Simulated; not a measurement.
Effect of the nuclear size on the radium ion Ra+, [Rn] 7s1. Calculated with a radial shooting solver on a logarithmic mesh with Libxc functionals: Dirac Kohn-Sham, PBE, spin-unpolarised, spherical densities, finite nucleus; Fermi nuclear charge, rms radius 5.7211 fm. The rms radius is varied about that value; shifts are against it.

[
 {"rms radius (fm)": "4.7771", "total energy shift (eV)": "-75.3", "density at nucleus (e/bohr^3)": "4.861e+06", "1s1/2 shift (meV)": "-29500", "2s1/2 shift (meV)": "-4760", "6s1/2 shift (meV)": "-11.2", "6p1/2 shift (meV)": "1.02", "7s1/2 shift (meV)": "-1.23", "7p1/2 (empty) shift (meV)": "0.365"},
 {"rms radius (fm)": "5.3321", "total energy shift (eV)": "-31.8", "density at nucleus (e/bohr^3)": "4.596e+06", "1s1/2 shift (meV)": "-12500", "2s1/2 shift (meV)": "-2010", "6s1/2 shift (meV)": "-4.72", "6p1/2 shift (meV)": "0.431", "7s1/2 shift (meV)": "-0.520", "7p1/2 (empty) shift (meV)": "0.154"},
 {"rms radius (fm)": "5.7211", "total energy shift (eV)": "0", "density at nucleus (e/bohr^3)": "4.434e+06", "1s1/2 shift (meV)": "0.000", "2s1/2 shift (meV)": "0.000", "6s1/2 shift (meV)": "0.000", "6p1/2 shift (meV)": "0.000", "7s1/2 shift (meV)": "0.000", "7p1/2 (empty) shift (meV)": "0.000"},
 {"rms radius (fm)": "5.9042", "total energy shift (eV)": "15.4", "density at nucleus (e/bohr^3)": "4.363e+06", "1s1/2 shift (meV)": "6020", "2s1/2 shift (meV)": "972", "6s1/2 shift (meV)": "2.28", "6p1/2 shift (meV)": "-0.208", "7s1/2 shift (meV)": "0.251", "7p1/2 (empty) shift (meV)": "-0.074"},
 {"rms radius (fm)": "6.3733", "total energy shift (eV)": "55.8", "density at nucleus (e/bohr^3)": "4.196e+06", "1s1/2 shift (meV)": "21900", "2s1/2 shift (meV)": "3530", "6s1/2 shift (meV)": "8.27", "6p1/2 shift (meV)": "-0.754", "7s1/2 shift (meV)": "0.911", "7p1/2 (empty) shift (meV)": "-0.270"}
]

Slopes of the eigenvalues against <r^2> in GHz/fm^2, as finite differences over the two radii next to the reference (eigenvalue slopes, not the field-shift constants of lines): 1s1/2 695000, 2s1/2 112000, 6s1/2 263, 6p1/2 -24.0, 7s1/2 29.0, 7p1/2 (empty) -8.60.

Cost: 5 timed runs behind this took 0.26 s of wall time each, on one thread (processor not recorded).
